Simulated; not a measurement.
CH$_{6}$GaSi (`[CH3][Ga][SiH3]`) radical. The species carries charge 0 and has multiplicity 2.

```json
{"atom": "C1", "x (Å)": "0.863", "y (Å)": "-0.600", "z (Å)": "-1.695"}
{"atom": "Ga2", "x (Å)": "-0.019", "y (Å)": "-1.108", "z (Å)": "0.017"}
{"atom": "Si3", "x (Å)": "-0.835", "y (Å)": "0.543", "z (Å)": "1.638"}
{"atom": "H4", "x (Å)": "0.175", "y (Å)": "0.020", "z (Å)": "-2.277"}
{"atom": "H5", "x (Å)": "1.158", "y (Å)": "-1.462", "z (Å)": "-2.292"}
{"atom": "H6", "x (Å)": "1.748", "y (Å)": "0.002", "z (Å)": "-1.472"}
{"atom": "H7", "x (Å)": "-2.290", "y (Å)": "0.309", "z (Å)": "1.863"}
{"atom": "H8", "x (Å)": "-0.658", "y (Å)": "1.983", "z (Å)": "1.280"}
{"atom": "H9", "x (Å)": "-0.142", "y (Å)": "0.312", "z (Å)": "2.938"}
```

(1) What are the harmonic wavenumbers in cm⁻¹ at PBE0-D4/def2-TZVP (finite differences of forces, unscaled)? (An estimate is asked.)

(2) Is this a minimum?

(3) Give the ideal-gas thermochemistry at 298.15 K and 1 bar (rigid rotor, harmonic oscillator; point group Cs, symmetry number 1).

(4) Rotational constants (cm⁻¹)?

Results:

(1) The program gave: 31, 65, 103, 290, 399, 437, 538, 576, 710, 847, 930, 935, 1188, 1428, 1442, 2176, 2199, 2205, 3037, 3118, 3156.

(2) Yes, all 21 modes are real.

(3) Zero-point energy 154.4 kJ/mol; H(298) − E = 175.1 kJ/mol; entropy 359.6 J/(mol·K), of which translation 168.1, rotation 108.0, vibration 77.7, electronic 5.8; G(298) − E = 67.8 kJ/mol. Modes under 100 cm⁻¹ are hindered rotations or soft bends, so the harmonic entropy is rough.

(4) 0.4715, 0.08409, 0.07418.

Wall-clock times of runs on this molecule (9 atoms): PBE0-D4/def2-TZVP relaxation, 47 s; PBE0-D4/def2-TZVP vibrational analysis, 99 s. They ran on 4 threads of Intel Xeon Platinum 8175M. The hosts were shared, so the times are rough. The program was a development build.
